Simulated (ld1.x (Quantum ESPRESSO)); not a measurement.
## Pu: excitation energies, all-electron against RRKJ

Pu, norm-conserving RRKJ (Kleinman–Bylander form), made with ld1.x (Quantum ESPRESSO) 7.5 (LDA (PZ), scalar-relativistic). Core [Xe] 4f14 5d10, reference 5f6 6s2 6p6 6d0 7s2 7p0. Waves: 6s (bound): rc 1.50 bohr; 6p (bound): rc 2.60 bohr; 6d (bound, empty): rc 3.40 bohr; 5f (bound): rc 1.35 bohr. Local part: all-electron potential smoothed inside 1.95 bohr (lloc = -1). Core correction: Bessel-smoothed model core, default radius (core density twice the valence density). rho0 = 0.02.

Occupied shells without a wave of their own: 7s. They enter only through the test configuration that unscreens the potential, and ld1.x also counts them in the model core charge.

Energies are relative to the spin-unpolarised reference configuration 5f6 6s2 6p6 6d0 7s2 7p0; without spin polarisation the order of configurations can differ from experiment. Spin-polarised rows fill each open shell by Hund’s rule, majority spin first.

ld1.x takes every shell without a wave as core, so the model core holds the 7s electrons as well and exchange and correlation see them twice. This cancels in the reference configuration, but the file is broken for other ones, and its errors say nothing about a proper core correction.

```tsv
valence configuration	charge	ΔE all-electron (eV)	error AE − PS (meV)
5f6 6s2 6p6 6d0 7s1 7p0	+1	6.576	-119
5f6 6s2 6p6 6d0 7s0 7p0	+2	18.559	-581
5f5 6s2 6p6 6d0 7s0 7p0	+3	40.461	-718
5f6 6s2 6p6 6d0 7s1.5 7p0	+0.5	2.639	-29
5f6 6s2 6p6 6d1 7s1 7p0	0	2.589	-9.8
5f7 6s2 6p6 6d0 7s0 7p0	+1	8.701	-318
5f6 6s2 6p6 6d0 7s1 7p1	0	3.127	+14
5f6 6s2 6p6 6d0 7s2 7p0 (spin-polarised)	0	-4.050	+142
5f6 6s2 6p6 6d0 7s1 7p0 (spin-polarised)	+1	2.058	-61
```

The calculation behind this took 3.1 s on one thread (processor not recorded).
